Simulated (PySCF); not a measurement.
Cl5Si2 (SMILES Cl[Si](Cl)[Si](Cl)(Cl)Cl), doublet, geometry from GFN2-xTB. Base run: DF-B3LYP/def2-SVP run with PySCF.

Input for PySCF:
```python
from pyscf import gto, scf, dft

mol = gto.Mole()
mol.atom = '''
    Cl    1.92244881   -1.90832571   -0.82010059
    Si    1.35516226    0.01986058   -0.53632054
    Cl    2.56557939    0.78134476    0.90420712
    Si   -0.88689246    0.19528931    0.02396448
    Cl   -1.64091265   -0.72905730    1.66875770
    Cl   -1.28936674    2.17107244    0.23250544
    Cl   -1.94338279   -0.49221647   -1.56342937
'''
mol.basis = 'def2-svp'
mol.spin = 1
mol.verbose = 4
mol.build()

mf = dft.UKS(mol)
mf.xc = 'b3lyp'
mf = mf.density_fit(auxbasis='def2-universal-jkfit')
mf.kernel()
```

The base run was repeated with changes; each row names its change, and settings that it needs were set with it.

```json
[
 {"change": "base", "ΔE vs base (kcal/mol)": "0.000", "<S^2>": "0.753", "SCF cycles": "11", "dipole (D)": "0.61", "outcome": "converged"},
 {"change": "charge = 2; multiplicity = 2; reference = restricted open-shell", "ΔE vs base (kcal/mol)": "-", "<S^2>": "-", "SCF cycles": "50", "dipole (D)": "-", "outcome": "not converged"},
 {"change": "charge = 1; multiplicity = 1", "ΔE vs base (kcal/mol)": "194.7", "<S^2>": "0.000", "SCF cycles": "11", "dipole (D)": "-", "outcome": "converged"},
 {"change": "reference = restricted open-shell", "ΔE vs base (kcal/mol)": "0.445", "<S^2>": "0.750", "SCF cycles": "10", "dipole (D)": "0.60", "outcome": "converged"},
 {"change": "charge = 0; multiplicity = 6", "ΔE vs base (kcal/mol)": "297.0", "<S^2>": "8.755", "SCF cycles": "28", "dipole (D)": "0.18", "outcome": "converged"},
 {"change": "charge = 0; multiplicity = 4; reference = restricted open-shell", "ΔE vs base (kcal/mol)": "139.4", "<S^2>": "3.750", "SCF cycles": "14", "dipole (D)": "0.29", "outcome": "converged"},
 {"change": "charge = 0; multiplicity = 4", "ΔE vs base (kcal/mol)": "138.5", "<S^2>": "3.754", "SCF cycles": "16", "dipole (D)": "0.29", "outcome": "converged"},
 {"change": "charge = 1; multiplicity = 3", "ΔE vs base (kcal/mol)": "243.7", "<S^2>": "2.005", "SCF cycles": "15", "dipole (D)": "-", "outcome": "converged"},
 {"change": "charge = 2; multiplicity = 2", "ΔE vs base (kcal/mol)": "548.0", "<S^2>": "0.755", "SCF cycles": "23", "dipole (D)": "-", "outcome": "converged"},
 {"change": "charge = -1; multiplicity = 1", "ΔE vs base (kcal/mol)": "-40.89", "<S^2>": "0.000", "SCF cycles": "10", "dipole (D)": "-", "outcome": "converged"},
 {"change": "charge = 0; multiplicity = 6; reference = restricted open-shell", "ΔE vs base (kcal/mol)": "-", "<S^2>": "-", "SCF cycles": "46", "dipole (D)": "-", "outcome": "not converged"}
]
```

Open shells are given as the SCF converged; they aren't shown to be the lowest states, and a large step between rows can be another state.

All states are at the same geometry, so the differences are vertical. Another spin state of an ion may lie lower. Anions depend strongly on diffuse functions, and one that lies above the neutral species isn't bound at this level. A row whose <S^2> is well above S(S+1) is a mixture of spin states.
